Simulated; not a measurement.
Results of a calculation; reference values are marked as such.
Task: Ionisation of Cm, [Rn] 5f7 6d1 7s2, to Cm+, [Rn] 5f7 7s2, under several functionals. Dirac Kohn-Sham, spin-unpolarised, spherical densities, point nucleus; open shells fill j = l - 1/2 first; a radial shooting solver on a logarithmic mesh with Libxc functionals. The NIST Atomic Spectra Database gives 5.992 eV (measured). Rank these functionals by the error of their Delta-SCF ionisation energy: LDA (Slater exchange, VWN5 correlation); RPBE; LDA (Slater exchange, Perdew-Zunger correlation); LDA (Slater exchange, Perdew-Wang correlation); PBE.

Result: From best to worst: LDA (Slater exchange, Perdew-Zunger correlation) 5.750 eV (-0.243); LDA (Slater exchange, VWN5 correlation) 5.747 eV (-0.245); LDA (Slater exchange, Perdew-Wang correlation) 5.746 eV (-0.246); PBE 5.519 eV (-0.473); RPBE 5.445 eV (-0.547). Spin polarisation and multiplet splitting are left out, so open shells lie too high by an amount that depends on their filling.

Beside tabulated values, note that spin-unpolarised runs miss the spin-polarisation part of the exchange energy of open shells.

Run times: 10 timed runs behind this took 0.24 to 0.26 s of wall time each (median 0.26 s), on one thread (processor not recorded).
